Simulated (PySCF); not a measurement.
Trends in electronic spectra. Method used: PySCF, TDDFT wB97X-D/def2-SVPD, vertical, gas phase, core orbitals frozen in the response. Geometries: GFN2-xTB; one conformer of each isolated species. Triplets are in the Tamm–Dancoff approximation. Ions are computed without counter-ions or solvent.

Problem. Rank by computed HOMO energy, lowest first.
A. `CC1=C(Cl)OC(=O)O1`
B. `[NH3+]C/C=C/F`
C. `FC(F)O[C@@H]1O[C@@H]1O[SiH3]`
D. `Fc1cpco1`
E. `O[Si](O)(C1CC1)O`

Solution. B (-14.20 eV), C (-10.08 eV), E (-9.92 eV), A (-9.00 eV), D (-8.87 eV).

```json
{"SMILES": "[NH3+]C/C=C/F", "HOMO (eV)": "-14.20", "LUMO (eV)": "-3.39", "S1 (eV)": "7.00", "first f ≥ 0.01 (nm)": "177", "gap (eV)": "10.81", "T1 (eV)": "4.53", "S1 mainly": "H→L (95%)"}
{"SMILES": "FC(F)O[C@@H]1O[C@@H]1O[SiH3]", "HOMO (eV)": "-10.08", "LUMO (eV)": "1.94", "S1 (eV)": "7.54", "first f ≥ 0.01 (nm)": "150", "gap (eV)": "12.02", "T1 (eV)": "7.28", "S1 mainly": "H→L (80%)"}
{"SMILES": "O[Si](O)(O)C1CC1", "HOMO (eV)": "-9.92", "LUMO (eV)": "1.64", "S1 (eV)": "7.72", "first f ≥ 0.01 (nm)": "161", "gap (eV)": "11.56", "T1 (eV)": "7.55", "S1 mainly": "H→L (88%)"}
{"SMILES": "Cc1oc(=O)oc1Cl", "HOMO (eV)": "-9.00", "LUMO (eV)": "1.56", "S1 (eV)": "6.34", "first f ≥ 0.01 (nm)": "188", "gap (eV)": "10.56", "T1 (eV)": "4.15", "S1 mainly": "H→L+1 (54%)"}
{"SMILES": "Fc1cpco1", "HOMO (eV)": "-8.87", "LUMO (eV)": "0.53", "S1 (eV)": "5.36", "first f ≥ 0.01 (nm)": "231", "gap (eV)": "9.40", "T1 (eV)": "3.24", "S1 mainly": "H→L (94%)"}
```

H and L stand for HOMO and LUMO.

- `[NH3+]C/C=C/F`: Löwdin shares by element: HOMO carbon 73%, fluorine 17%; LUMO hydrogen 26% or more, nitrogen 18%, carbon 13% or more (atoms not listed hold the other 43%).
- `FC(F)O[C@@H]1O[C@@H]1O[SiH3]`: Löwdin shares by element: HOMO oxygen 43% or more, carbon 28% or more (atoms not listed hold the other 29%); LUMO silicon 45%, hydrogen 36% or more (atoms not listed hold the other 19%).
- `O[Si](O)(O)C1CC1`: Löwdin shares by element: HOMO carbon 60%, silicon 11% (atoms not listed hold the other 29%); LUMO oxygen 34%, silicon 34% (atoms not listed hold the other 33%).
- `Cc1oc(=O)oc1Cl`: Löwdin shares by element: HOMO carbon 46% or more, chlorine 15%, oxygen 10% or more (atoms not listed hold the other 29%); LUMO carbon 66% or more, chlorine 12% (atoms not listed hold the other 22%).
- `Fc1cpco1`: Löwdin shares by element: HOMO carbon 59%, phosphorus 23% (atoms not listed hold the other 18%); LUMO phosphorus 40%, carbon 38% or more, oxygen 14%.

Time and hardware: 5 timed runs behind this (TDDFT wB97X-D/def2-SVPD; inputs of 8 to 15 atoms) took 16 s to 2.5 min of wall time each (median 28 s), on one thread of AMD EPYC 9B45 or Arm Neoverse N1 (where recorded). Some hosts were shared with other jobs, which can slow a run.
